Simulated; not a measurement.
All-electron atom: Ir I in [Xe] 4f14 5d9 (not the ground configuration).

Method: scalar-relativistic Kohn-Sham, r2SCAN, spin-unpolarised, spherical densities, finite nucleus; meta-GGA in the generalised Kohn-Sham scheme; Fermi nuclear charge, rms radius 5.4032 fm; computed with a radial shooting solver on a logarithmic mesh with Libxc functionals.

Energy parts (hartree):
total: -17826.0800
kinetic: 19810.8360
electron-nucleus: -44241.7636
Hartree: 6951.7174
exchange-correlation: -346.8698

Orbitals (lengths in bohr, moments of r in powers of bohr):
| orbital | occ. | eigenvalue (hartree) | <r^4> |
|---|---|---|---|
| 1s | 2 | -2800.063 | 4.817e-07 |
| 2s | 2 | -490.6828 | 0.00007129 |
| 2p | 6 | -426.2143 | 0.00005710 |
| 3s | 2 | -115.0116 | 0.002585 |
| 3p | 6 | -96.07374 | 0.002820 |
| 3d | 10 | -75.17354 | 0.002178 |
| 4s | 2 | -24.61322 | 0.05907 |
| 4p | 6 | -18.37489 | 0.07872 |
| 4d | 10 | -10.66925 | 0.1118 |
| 5s | 2 | -3.49098 | 1.745 |
| 4f | 14 | -2.12177 | 0.2687 |
| 5p | 6 | -1.89202 | 3.414 |
| 5d | 9 | -0.14239 | 43.12 |

The highest occupied level is 5d at -3.875 eV. The electron density at the nucleus is 1.947e+06 e/bohr^3 (large components only). Summed over all electrons, <r^2> = 59.76 bohr^2, which gives a Langevin (diamagnetic) susceptibility term of -47.3 x 10^-6 cm^3/mol.

Time and hardware: the run behind this needed 0.25 s of wall time on one thread (processor not recorded).
